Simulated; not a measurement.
Ra+, 87 electrons, occupied as [Rn] 7s1 (the NIST ground configuration).

All-electron calculation, non-relativistic Kohn-Sham, PBE, spin-polarised, spherical densities, point nucleus; open shells are filled with parallel spins first (spin-orbit coupling, left out, can overturn this in heavy ions); relativity is left out, which matters for an element this heavy. Program: a radial shooting solver on a logarithmic mesh with Libxc functionals.

Energy parts (eV):
| part | energy |
|---|---|
| total | -628528.55 |
| kinetic | 628395.48 |
| electron-nucleus | -1491594.24 |
| Hartree | 245693.62 |
| exchange-correlation | -11023.41 |

Orbitals (lengths in bohr, moments of r in powers of bohr; <r^-3> diverges for s and p1/2; r(max) is where P^2 peaks; r(90%) holds 90 % of the orbital's charge):
| orbital | occ. | eigenvalue (eV) | r(max) | <r^4> | <r^-3> | r(90%) |
|---|---|---|---|---|---|---|
| 1s up | 1 | -91567.33 | 0.01141 | 3.923e-07 | - | 0.0305 |
| 1s down | 1 | -91567.32 | 0.01141 | 3.923e-07 | - | 0.0305 |
| 2s up | 1 | -15716.56 | 0.06183 | 0.00006189 | - | 0.110 |
| 2s down | 1 | -15716.55 | 0.06183 | 0.00006189 | - | 0.110 |
| 2p up | 3 | -15179.32 | 0.04788 | 0.00003847 | 24480 | 0.0980 |
| 2p down | 3 | -15179.32 | 0.04788 | 0.00003847 | 24480 | 0.0980 |
| 3s up | 1 | -3888.150 | 0.1676 | 0.002023 | - | 0.262 |
| 3s down | 1 | -3888.147 | 0.1676 | 0.002023 | - | 0.262 |
| 3p up | 3 | -3628.250 | 0.1572 | 0.001765 | 5479 | 0.254 |
| 3p down | 3 | -3628.247 | 0.1572 | 0.001765 | 5479 | 0.254 |
| 3d up | 5 | -3142.914 | 0.1228 | 0.001140 | 991.1 | 0.229 |
| 3d down | 5 | -3142.911 | 0.1228 | 0.001140 | 991.1 | 0.229 |
| 4s up | 1 | -946.0658 | 0.3681 | 0.04080 | - | 0.553 |
| 4s down | 1 | -946.0607 | 0.3681 | 0.04080 | - | 0.553 |
| 4p up | 3 | -828.3851 | 0.3653 | 0.04252 | 1376 | 0.560 |
| 4p down | 3 | -828.3798 | 0.3653 | 0.04252 | 1376 | 0.560 |
| 4d up | 5 | -609.7669 | 0.3539 | 0.04582 | 226.1 | 0.572 |
| 4d down | 5 | -609.7614 | 0.3539 | 0.04582 | 226.1 | 0.572 |
| 4f up | 7 | -309.2042 | 0.3044 | 0.05238 | 55.90 | 0.592 |
| 4f down | 7 | -309.1986 | 0.3044 | 0.05238 | 55.90 | 0.592 |
| 5s up | 1 | -199.7051 | 0.7725 | 0.7949 | - | 1.16 |
| 5s down | 1 | -199.6923 | 0.7725 | 0.7947 | - | 1.16 |
| 5p up | 3 | -156.2775 | 0.8013 | 0.9993 | 303.0 | 1.23 |
| 5p down | 3 | -156.2631 | 0.8013 | 0.9990 | 303.0 | 1.23 |
| 5d up | 5 | -81.9290 | 0.8782 | 1.859 | 39.57 | 1.44 |
| 5d down | 5 | -81.9074 | 0.8781 | 1.858 | 39.58 | 1.44 |
| 6s up | 1 | -33.6716 | 1.707 | 22.44 | - | 2.67 |
| 6s down | 1 | -33.5934 | 1.707 | 22.19 | - | 2.67 |
| 6p up | 3 | -22.3702 | 1.895 | 39.63 | 44.72 | 3.09 |
| 6p down | 3 | -22.2499 | 1.893 | 38.61 | 45.11 | 3.07 |
| 7s up | 1 | -7.2214 | 4.272 | 879.0 | - | 6.72 |

The highest occupied level is 7s up at -7.221 eV. Summed over all electrons, <r^2> = 86.88 bohr^2, which gives a Langevin (diamagnetic) susceptibility term of -68.8 x 10^-6 cm^3/mol. Virial ratio -V/T = 2.00021.

Run time: the run behind this took 0.28 s of wall time on one thread (processor not recorded).
